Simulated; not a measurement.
Consider the formal hydrolysis of a C–C bond: `CC(Cl)I` + H₂O → `OC(Cl)I` + CH₄.

Isolated molecules relaxed with PBE0-D4/def2-TZVP; ΔE leaves out vibrations. CBS: MP2 limit from def2 TZ/QZ plus the TZ coupled-cluster correction, frozen cores. This one scheme is used for every species. DFT in def2-TZVPP. B3LYP here is the variant with VWN-RPA as its local correlation; programs differ in this. HSE06 is defined as in plane-wave codes. def2 core potentials past Kr. For I outer-core shells are correlated without core-valence functions, which leaves a few kJ/mol of doubt a bond. Each species was taken in one conformer, which may not be the lowest.

| level | ΔE (kJ/mol) | difference from CCSD(T)/CBS |
| --- | --- | --- |
| LDA (SPW92) | 14.4 | -24.5 |
| PBE-D4 | 15.7 | -23.2 |
| revPBE-D4 | 17.1 | -21.8 |
| BLYP-D4 | 12.8 | -26.1 |
| r2SCAN-D4 | 16.0 | -22.9 |
| B97M-V | 18.3 | -20.6 |
| r2SCANh-D4 | 19.2 | -19.7 |
| r2SCAN0-D4 | 23.7 | -15.2 |
| HSE06-D4 | 23.9 | -15.0 |
| BHLYP-D4 | 26.8 | -12.1 |
| CAM-B3LYP-D4 | 21.7 | -17.2 |
| ωB97X-V | 25.5 | -13.4 |
| ωB97M-V | 26.6 | -12.3 |
| B2PLYP | 24.0 | -14.9 |
| PBE-QIDH | 32.6 | -6.3 |
| PBE | 12.9 | -26.0 |
| revPBE | 11.5 | -27.4 |
| BLYP | 7.2 | -31.7 |
| r2SCAN | 15.2 | -23.7 |
| PBE0 | 21.8 | -17.1 |
| B3LYP | 15.1 | -23.8 |
| r2SCANh | 18.4 | -20.5 |
| r2SCAN0 | 22.8 | -16.1 |
| HSE06 | 21.5 | -17.4 |
| BHLYP | 22.9 | -16.0 |
| CAM-B3LYP | 19.1 | -19.8 |
| LC-ωPBE | 27.5 | -11.4 |
| RPA@PBE/def2-TZVPP | 32.6 | -6.3 |
| HF/def2-SVP | 16.8 | -22.1 |
| CCSD/def2-SVP | 21.3 | -17.6 |
| CCSD(T)/def2-SVP | 19.4 | -19.5 |
| HF/def2-TZVPP | 26.7 | -12.2 |
| MP2/def2-TZVPP | 40.4 | 1.5 |
| SCS-MP2/def2-TZVPP | 36.7 | -2.2 |
| CCSD/def2-TZVPP | 35.7 | -3.2 |
| HF/def2-QZVPP | 27.8 | -11.1 |
| MP2/def2-QZVPP | 43.4 | 4.5 |
| SCS-MP2/def2-QZVPP | 39.8 | 0.9 |
| MP2/CBS(def2) | 45.0 | 6.1 |
| CCSD/CBS(def2) | 40.4 | 1.5 |
| CCSD(T)/CBS | 38.9 | 0 |

Largest T1 diagnostic among the species: 0.010.

From BLYP to BHLYP (50 % exact exchange), in def2-TZVPP and without D4, ΔE moves by +15.8 kJ/mol. Leaving LDA and LC-ωPBE aside and taking each functional with its dispersion term where it has one, the values spread over 19.8 kJ/mol, from BLYP-D4 to PBE-QIDH. In def2-TZVPP, CCSD(T) changes the Hartree–Fock value by +7.5 kJ/mol (the triples alone add −1.5 kJ/mol) and MP2 changes it by +13.7 kJ/mol.

CCSD(T)/CBS has its own doubt, a few kJ/mol and more with outer-core shells, so smaller differences from it don't rank the levels.

Wall times of runs on species here (3 to 8 atoms): BLYP-D4/def2-TZVPP single point (4 runs), 0.2 to 2.4 s each on 2 to 4 threads; CAM-B3LYP-D4/def2-TZVPP single point (4 runs), 0.25 to 4.4 s each on 2 to 4 threads; r2SCAN-D4/def2-TZVPP single point (4 runs), 0.45 to 7 s each on 2 to 4 threads; CCSD(T)/def2-QZVPP single point (2 runs), 1.4 to 4.8 s each on 2 threads; wB97M-V/def2-TZVPP single point (4 runs), 0.55 to 15 s each on 2 to 4 threads; CCSD(T)/def2-TZVPP single point (4 runs), 0.3 s to 1.9 min each on 2 to 4 threads. The processor was Arm Neoverse V1 (where recorded). Some hosts were shared, and the program was a development build.
